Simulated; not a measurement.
Spin states of [HfBr3]+ ([Br][Hf+]([Br])[Br]). Each multiplicity (1, 3) was relaxed separately from this start (or a copy with other small noise):

```xyz
4

Hf    -0.3472     0.2720     0.5595
Br    -1.6061    -1.4836    -0.5289
Br     0.0734     1.9235    -1.1422
Br     1.8798    -0.7120     1.1115
```

Charge 1. Energies are electronic, without zero-point terms. Only these multiplicities were tried. The multiplicity alone is fixed; the spatial state is the one that the search reached.

Question: Give the order of the spin states from PBE0/def2-TZVP with def2 ECPs (unrestricted).

Answer: Singlet < triplet. The singlet lies lowest; the triplet follows 70.0 kcal/mol above it.

```tsv
state	ΔE (kcal/mol)	<S²>	point group	bonding	Hessian
singlet	0.0	0.00	C3v	same bonds, pyramidal, angles summing to 330°	minimum
triplet	70.0	2.01	D3h	same bonds, trigonal planar	very flat minimum (lowest mode 14 cm⁻¹; its symmetry is not resolved)
```

- singlet: distances Hf1–Br2 2.407 Å, Hf1–Br3 2.407 Å, Hf1–Br4 2.407 Å; angles at Hf1 110, 110, 110°.
- triplet: distances Hf1–Br2 2.498 Å, Hf1–Br3 2.498 Å, Hf1–Br4 2.498 Å; angles at Hf1 119, 120, 120°.

Spin–orbit coupling is left out, which matters for heavy atoms.
